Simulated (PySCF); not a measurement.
Frontier levels across methods

Species: F5Ge2H.
Geometry (PBE0-D3(BJ)/def2-SVP, Å), atoms numbered from 1 in this order:
```xyz
8
F5Ge2H angstrom
F     -1.5613   -1.2168    1.2859
Ge    -1.2339   -0.1293   -0.0121
F     -1.8629    1.3987    0.4822
Ge     1.1802    0.0968   -0.0967
F      1.8837    0.7357    1.3310
F      1.6723    1.1156   -1.3915
F      1.9355   -1.4213   -0.3788
H     -1.9586   -0.5985   -1.2724
```

Basis pcSseg-1 throughout (PySCF), one geometry. Isolated species at its PBE0-D3(BJ)/def2-SVP geometry, gas phase. The calculation is non-relativistic, for germanium too.

Question: How do the orbital energies, the gap and the dipole change with the method?

Answer: 
```json
{"method": "BLYP", "kind": "GGA", "HOMO (eV)": "-8.46", "LUMO (eV)": "-2.60", "gap (eV)": "5.86", "μ (D)": "2.62", "SCF cycles": "14"}
{"method": "OPBE", "kind": "GGA", "HOMO (eV)": "-8.59", "LUMO (eV)": "-2.38", "gap (eV)": "6.21", "μ (D)": "2.61", "SCF cycles": "14"}
{"method": "BP86", "kind": "GGA", "HOMO (eV)": "-8.73", "LUMO (eV)": "-2.79", "gap (eV)": "5.93", "μ (D)": "2.65", "SCF cycles": "14"}
{"method": "KT3", "kind": "GGA", "HOMO (eV)": "-8.74", "LUMO (eV)": "-2.63", "gap (eV)": "6.11", "μ (D)": "2.60", "SCF cycles": "14"}
{"method": "LDA", "kind": "LDA", "HOMO (eV)": "-8.81", "LUMO (eV)": "-2.99", "gap (eV)": "5.82", "μ (D)": "2.78", "SCF cycles": "14"}
{"method": "PBE0", "kind": "global hybrid", "HOMO (eV)": "-10.16", "LUMO (eV)": "-1.71", "gap (eV)": "8.46", "μ (D)": "2.84", "SCF cycles": "12"}
{"method": "mPW1PW91", "kind": "global hybrid", "HOMO (eV)": "-10.22", "LUMO (eV)": "-1.76", "gap (eV)": "8.46", "μ (D)": "2.86", "SCF cycles": "12"}
{"method": "HF", "kind": "Hartree–Fock", "HOMO (eV)": "-13.74", "LUMO (eV)": "1.53", "gap (eV)": "15.26", "μ (D)": "3.15", "SCF cycles": "10"}
```

The HOMO spans 5.27 eV, from BLYP down to HF, and the gap runs from 5.82 eV (LDA) to 15.26 eV (HF). Over the methods BLYP (0 %), OPBE (0 %), BP86 (0 %), KT3 (0 %), LDA (0 %), PBE0 (25 %), mPW1PW91 (25 %), HF (100 %), a straight line through the gap against the share of exact exchange rises by 0.93 eV for each 10 % (correlation coefficient 0.999). The dipole ranges from 2.60 D (KT3) to 3.15 D (HF). This basis has no diffuse functions.

Run times: 8 timed runs behind this (inputs of 8 atoms) took 15 to 27 s of wall time each (median 25 s), on one thread of Arm Neoverse V1. For example: HF/pcSseg-1 NMR shielding, 15 s; mPW1PW91/pcSseg-1 NMR shielding, 20 s; LDA/pcSseg-1 NMR shielding, 23 s; OPBE/pcSseg-1 NMR shielding, 26 s; BP86/pcSseg-1 NMR shielding, 27 s; BLYP/pcSseg-1 NMR shielding, 27 s. The times give a sense of scale, and aren't a controlled comparison. The hosts were shared with other jobs.
